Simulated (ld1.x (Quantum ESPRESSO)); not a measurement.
Fe ultrasoft: all-electron and pseudo phase curves

- Element: Fe
- Generator: ld1.x (Quantum ESPRESSO) 7.5
- Type: ultrasoft
- Functional: PBE
- Relativity: scalar-relativistic
- Frozen core: [Ne] 3s2
- Valence charge: 14
- Reference configuration: 3p6 3d6 4s1.75 4p0.25
- Partial waves: 4s (bound): rcut 2.65, rcutus 2.85 bohr; 4s channel at 0.1 Ry: rcut 2.65, rcutus 2.85 bohr; 3p (bound): rcut 1.20, rcutus 1.25 bohr; 4p (bound): rcut 1.20, rcutus 1.25 bohr; 3d (bound): rcut 1.40, rcutus 1.65 bohr; 3d channel at 3.65 Ry: rcut 1.40, rcutus 1.65 bohr
- Local potential: all-electron potential smoothed inside 1.90 bohr (lloc = -1)
- Core correction: a·sin(br)/r model core inside 0.75 bohr
- Augmentation charge: built from norm-conserving waves at rcut, not smoothed further

The phase is arctan(r·u′/u) with u = r·R(r), unwrapped; energies in Ry, scanned from -6 to 5 Ry. A pole is an energy at which the radial function vanishes at the test radius. The pseudo phase is shifted by a multiple of π to meet the all-electron one at the reference energy, and phase errors are pseudo minus all-electron; the curves can meet again beyond the range given. Levels narrower than the energy grid can be missing from the lists of poles. n/a: not evaluated, since a narrow level or a reset projector energy made the automatic matching unsafe.

```tsv
channel	radius (bohr)	reference energy (Ry)	poles, all-electron	poles, pseudo	unbroken range about the reference energy with phases within 0.05 rad	phase error 1 Ry above the reference energy (rad)
s	3.11	-0.41	0.49	0.47, 2.17	-0.5 to 1.8	-0.003
p	3.11	-0.11	1.27	1.81	n/a	n/a
d	3.11	-0.58	-0.53, 2.70	-0.55, 3.75	not even at the reference energy	+0.080
```

A Bessel basis up to 400 Ry misses an occupied level by 1.05 Ry, so cutoffs and ghosts were not judged. The potential misses its own reference levels by up to 0.4 eV.

Phases in the p channel:

| E (Ry) | all-electron | pseudo |
| --- | --- | --- |
| -6.00 | 1.435 | 4.577 |
| -5.74 | 1.432 | 4.573 |
| -5.48 | 1.428 | 4.570 |
| -5.22 | 1.424 | 4.566 |
| -4.96 | 1.420 | 4.561 |
| -4.70 | 1.414 | 4.556 |
| -4.44 | -1.674 | 1.432 |
| -4.18 | -1.734 | 1.408 |
| -3.92 | -1.741 | 1.401 |
| -3.66 | -1.748 | 1.394 |
| -3.40 | -1.755 | 1.386 |
| -3.14 | -1.764 | 1.377 |
| -2.88 | -1.774 | 1.367 |
| -2.62 | -1.786 | 1.355 |
| -2.36 | -1.799 | 1.340 |
| -2.10 | -1.816 | 1.319 |
| -1.84 | -1.837 | -1.675 |
| -1.58 | -1.864 | -1.848 |
| -1.32 | -1.901 | -1.885 |
| -1.06 | -1.954 | -1.932 |
| -0.80 | -2.038 | -2.000 |
| -0.54 | -2.191 | -2.111 |
| -0.28 | -2.536 | -2.322 |
| -0.02 | -3.347 | -2.793 |
| 0.24 | -4.107 | -3.611 |
| 0.50 | -4.422 | -4.164 |
| 0.76 | -4.569 | -4.410 |
| 1.02 | -4.655 | -4.538 |
| 1.28 | -4.715 | -4.615 |
| 1.54 | -4.762 | -4.669 |
| 1.80 | -4.805 | -4.711 |
| 2.06 | -4.848 | -4.745 |
| 2.32 | -4.897 | -4.776 |
| 2.58 | -4.959 | -4.807 |
| 2.84 | -5.049 | -4.838 |
| 3.10 | -5.201 | -4.873 |
| 3.36 | -5.523 | -4.916 |
| 3.62 | -6.258 | -4.972 |
| 3.88 | -7.037 | -5.053 |
| 4.14 | -7.386 | -5.186 |
| 4.40 | -7.546 | -5.442 |
| 4.66 | -7.636 | -5.998 |
| 4.92 | -7.693 | -6.786 |

Time and hardware: the run behind this needed 1.2 s on one thread (processor not recorded).
